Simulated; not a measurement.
Reactions of C₂H₅GeNO, SMILES `C[O][GeH2][C]#N`.

Computed with an electronic-structure code on PBE0-D4/def2-TZVP structures; ΔE is electronic, products minus reactants. CCSD(T)/CBS adds triple-zeta CCSD(T) − MP2 to the extrapolated MP2 energy (def2 sets, frozen cores). This one scheme is used for every species. Double bonds are as drawn, so ΔE can hold a change between cis and trans. Elements past krypton have def2 core potentials. For Ga, Ge, I outer-core shells are correlated without core-valence functions, which leaves a few kJ/mol of doubt a bond. Scalar relativity is left out up to krypton. Each species was taken in one conformer, which may not be the lowest.

```csv
reaction,MP2/CBS(def2) (kcal/mol)
`C[O][GeH2][C]#N` + HI → `C[O][GeH2][I]` + `C#N`,-17.0
`C[O][GeH2][C]#N` + `B[SiH2]Cl` → `[BH2][GeH2][O]C` + `N#C[SiH2]Cl`,-6.5
`C[O][GeH2][C]#N` + `C=C(C)[SiH3]` → `[CH3][GeH2][C]#N` + `C=C([SiH3])OC`,9.0
`C[O][GeH2][C]#N` + `O[SiH]1CS1` → `C[O][GeH2][OH]` + `N#C[SiH]1CS1`,12.4
`C[O][GeH2][C]#N` + `O[SiH3]` → `N#CO[SiH3]` + `C[O][GeH3]`,27.0
`C[O][GeH2][C]#N` + `F/C=C\S` → `N#[C][GeH2][SH]` + `CO/C=C/F`,2.3
`C[O][GeH2][C]#N` + `BO` → `BOC#N` + `C[O][GeH3]`,32.9
`C[O][GeH2][C]#N` + `[CH3][GeH2][I]` → `C[O][GeH2][I]` + `[CH3][GeH2][C]#N`,-0.7
`C[O][GeH2][C]#N` + `[CH3][GaH][SiH3]` → `[CH3][GaH][GeH2][C]#N` + `CO[SiH3]`,-25.4
`C[O][GeH2][C]#N` + H₂ → `C[O][GeH3]` + `C#N`,2.3
```

**Question.** Give the CCSD(T)/CBS values in the same order. (Estimate.)

**Answer.** The calculation gave: -15.3, -5.8, 8.6, 12.5, 26.0, 1.2, 31.6, -0.7, -24.0, 0.8 kcal/mol.

Largest T1 diagnostic: 0.016, for `BOC#N`.

Wall times of runs on species here (2 to 13 atoms): PBE0-D4/def2-TZVP relaxation (26 runs), 0.15 to 74 s each on 2 to 4 threads, plus one NVIDIA H100 GPU for one of the runs; PBE0-D4/def2-TZVP vibrational analysis (22 runs), 0.15 s to 6.6 min each on 2 to 4 threads. They ran on various AMD EPYC, Arm Neoverse and Intel Xeon processors (where recorded). Some hosts and some GPUs were shared with other jobs. The program was a development build.
